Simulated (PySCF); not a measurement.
Where the electron goes

C4H7ClGe.
Atom-mapped SMILES: `[CH2:1]=[CH:2][GeH:3]([Cl:4])[CH:5]=[CH2:6]` (hydrogens: H7, H8 on C1; H9 on C2; H10 on Ge3; H11 on C5; H12, H13 on C6)

Cartesian coordinates in Å at the PBE0-D3(BJ)/def2-SVP level; atoms count from 1:
```xyz
13
C4H7ClGe angstrom
C      2.6631   -0.5530    0.2394
C      1.4376   -0.2825    0.6974
Ge     0.1062    0.5983   -0.3888
Cl    -0.3171    2.5407    0.5061
C     -1.5787   -0.3499   -0.4283
C     -2.7229    0.1613    0.0308
H      3.4151   -1.0599    0.8548
H      2.9759   -0.2796   -0.7749
H      1.1622   -0.5685    1.7196
H      0.6859    0.8596   -1.7908
H     -1.5658   -1.3652   -0.8458
H     -3.6599   -0.4060    0.0057
H     -2.7663    1.1735    0.4476
```

The calculation used TDDFT B3LYP/def2-SVPD, vertical, gas phase, core orbitals frozen in the response (PySCF). The B3LYP/def2-SVPD calculation is non-relativistic and has no spin–orbit coupling, an omission that weighs most on germanium.

Frontier orbitals with the atoms that hold most of them (Löwdin shares over 4%, at most four atoms; ? is withheld):

```tsv
orbital	ε (eV)	atoms
LUMO+2	0.14	Cl4 22%, Ge3 20%, C2 13%, H10 12%
LUMO+1	-0.75	C6 30%, C5 27%, Ge3 11%, C2 5%
LUMO	-1.19	?
HOMO	?	C5 33%, C6 32%, C2 8%, Ge3 7%
HOMO-1	-8.03	?
HOMO-2	-8.27	Cl4 49%, C5 16%, Ge3 11%, C2 6%
HOMO-3	-8.40	Cl4 62%, Ge3 10%, C2 7%, C1 5%
```

Task: Which atoms hold the HOMO-1, and with what shares?

Result: C2 (bonded to C, Ge and H) 31%; C1 (bonded to C and 2 H) 29%; Cl4 (bonded to Ge) 21%; Ge3 (bonded to 2 C, Cl and H) 5%. By element: carbon 60% or more, chlorine 21%, germanium 5%.

Task: Give the leading atoms of the LUMO.

Result: C1 (bonded to C and 2 H) 28%; C2 (bonded to C, Ge and H) 23%; Ge3 (bonded to 2 C, Cl and H) 12%; Cl4 (bonded to Ge) 8%. By element: carbon 51% or more, germanium 12%, chlorine 8%.

Task: What is the HOMO energy, and the HOMO–LUMO gap?

Result: ε(HOMO) = -7.88 eV; the gap is 6.69 eV (0.2459 hartree).

Task: How does S1 compare with the orbital gap of 6.69 eV?

Result: S1 is at 5.82 eV (f = 0.0081), 0.88 eV below the gap, made of HOMO→LUMO (67%), HOMO-2→LUMO (11%), HOMO-1→LUMO (10%). Without the coupling terms of the response equations the lowest excitation would equal the gap.

Next come S2 at 6.13 eV (f 0.0034), HOMO-2→LUMO (81%), HOMO→LUMO (11%); S3 at 6.23 eV (f 0.043), HOMO-3→LUMO (43%), HOMO-1→LUMO (38%); S4 at 6.37 eV (f 0.013), HOMO-1→LUMO+1 (33%), HOMO-2→LUMO+1 (23%), HOMO-3→LUMO (23%); S5 at 6.51 eV (f 0.0053), HOMO-2→LUMO+1 (61%), HOMO-1→LUMO+1 (25%).

One conformer stands for the species.

Run time: the TDDFT B3LYP/def2-SVPD run behind this (13 atoms in its input) took 54 s on one thread (processor not recorded).
